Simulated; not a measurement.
Results of a calculation; reference values are marked as such.
Charge is removed step by step from the 7s1/2 level of Ts, starting from [Rn] 5f14 6d10 7s2 7p5. Code: a radial shooting solver on a logarithmic mesh with Libxc functionals. Model: Dirac Kohn-Sham, BLYP, spin-unpolarised, spherical densities, point nucleus; open shells fill j = l - 1/2 first.

\begin{tabular}{lrrr}
removed (e) & E - E(0) (eV) & eigenvalue (eV) & E minus straight line (eV) \\ \hline
0 & 0.000 & -23.950 & 0.000 \\
0.25 & 6.267 & -26.205 & -0.883 \\
0.5 & 13.110 & -28.550 & -1.191 \\
0.75 & 20.549 & -30.971 & -0.902 \\
1 & 28.601 & -33.458 & 0.000 \\
\end{tabular}

Removing the whole electron costs 28.601 eV by Delta-SCF, against 23.950 eV from minus the eigenvalue at the starting occupation. Slater's transition state (half an electron removed) gives 28.550 eV. Integrating minus the eigenvalue over the occupation (Janak's theorem) gives 28.601 eV. The mean slope of the eigenvalue, de/dn, is 9.51 eV per electron.

Timing: 5 timed runs behind this needed 0.41 to 0.47 s of wall time each (median 0.47 s), on one thread (processor not recorded).
